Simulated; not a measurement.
Isolated molecules relaxed with PBE0-D4/def2-TZVP; ΔE leaves out vibrations. CCSD(T)/CBS is the MP2 limit (def2-TZVPP, def2-QZVPP) plus CCSD(T) − MP2 in def2-TZVPP, frozen cores. This one scheme is used for every species. DFT in def2-TZVPP. B3LYP here is the variant with VWN-RPA as its local correlation; programs differ in this. Each species was taken in one conformer, which may not be the lowest.

`C[O][Al]([F])[F]` + `O=CC(O)F` → `[F][Al]([F])[F]` + `COC(O)C=O`  (formal exchange of groups at the Al–O bond)

`C[O][Al]([F])[F]`:

```xyz
8

C     0.695   -0.770   -0.775
O    -0.334    0.137   -0.490
Al   -0.898    0.952    0.844
F    -2.183    1.950    0.697
F    -0.204    0.790    2.320
H     1.294   -1.014    0.109
H     1.359   -0.347   -1.534
H     0.271   -1.697   -1.171
```

`O=CC(O)F`:

Z-matrix (Å, degrees):
```
C
C 1 1.527
F 1 1.392 2 104.0
O 1 1.350 2 111.6 3 -120.9
H 1 1.095 2 112.6 3 114.6
O 2 1.198 1 120.8 3 116.3
H 2 1.105 1 116.5 3 -60.8
H 4 0.970 1 107.5 2 19.4
```

`[F][Al]([F])[F]`:

Z-matrix (Å, degrees):
```
Al
F 1 1.629
F 1 1.629 2 120.0
F 1 1.629 2 120.0 3 -180.0
```

`COC(O)C=O`:

Z-matrix (Å, degrees):
```
C
O 1 1.411
H 1 1.093 2 111.2
H 1 1.098 2 110.8 3 -121.5
H 1 1.089 2 107.0 3 119.6
C 2 1.395 1 113.2 3 62.2
C 6 1.522 2 104.0 1 172.9
O 6 1.378 2 114.4 1 -65.9
H 6 1.104 2 109.6 1 55.4
O 7 1.198 6 121.4 2 120.5
H 7 1.105 6 116.1 2 -57.4
H 8 0.969 6 106.8 2 -99.6
```

```json
{"level": "PBE-D4", "ΔE (kJ/mol)": "-54.0"}
{"level": "B3LYP-D4", "ΔE (kJ/mol)": "-54.1"}
{"level": "B2PLYP", "ΔE (kJ/mol)": "-57.7"}
{"level": "PBE", "ΔE (kJ/mol)": "-52.3"}
{"level": "PBE0", "ΔE (kJ/mol)": "-55.2"}
{"level": "MP2/def2-TZVPP", "ΔE (kJ/mol)": "-68.4"}
{"level": "SCS-MP2/def2-TZVPP", "ΔE (kJ/mol)": "-64.0"}
{"level": "HF/CBS(def2)", "ΔE (kJ/mol)": "-56.5"}
```

(1) What does CCSD(T)/CBS give? (Best estimate.)

Largest T1 diagnostic among the species: 0.014.

Answers

(1) The program gave: -66.7 kJ/mol. The listed levels differ from it by 12.7, 12.6, 9.0, 14.4, 11.5, -1.7, 2.7, 10.2 kJ/mol.

In def2-TZVPP, CCSD(T) changes the Hartree–Fock value by −10.0 kJ/mol (the triples alone add −1.2 kJ/mol) and MP2 changes it by −14.5 kJ/mol.

CCSD(T)/CBS has its own doubt, a few kJ/mol and more with outer-core shells, so smaller differences from it don't rank the levels.

Wall-clock times of runs on species here (4 to 12 atoms): PBE-D4/def2-TZVPP single point (4 runs), 0.35 to 3 s each on 2 to 4 threads; PBE0-D4/def2-TZVPP single point (4 runs), 0.35 to 3 s each on 2 to 4 threads; MP2/def2-QZVPP single point (3 runs), 16 to 30 s each on 2 to 4 threads; CCSD(T)/def2-QZVPP single point, 22 s on 4 threads; CCSD(T)/def2-TZVPP single point (4 runs), 2.7 s to 5.2 min each on 2 to 4 threads; PBE0-D4/def2-TZVP vibrational analysis (2 runs), 94 s to 1.7 min each on 2 threads. They ran on AMD EPYC 9R45 or Arm Neoverse V2 (where recorded). Some hosts were shared, so the times are rough. The program was a development build.
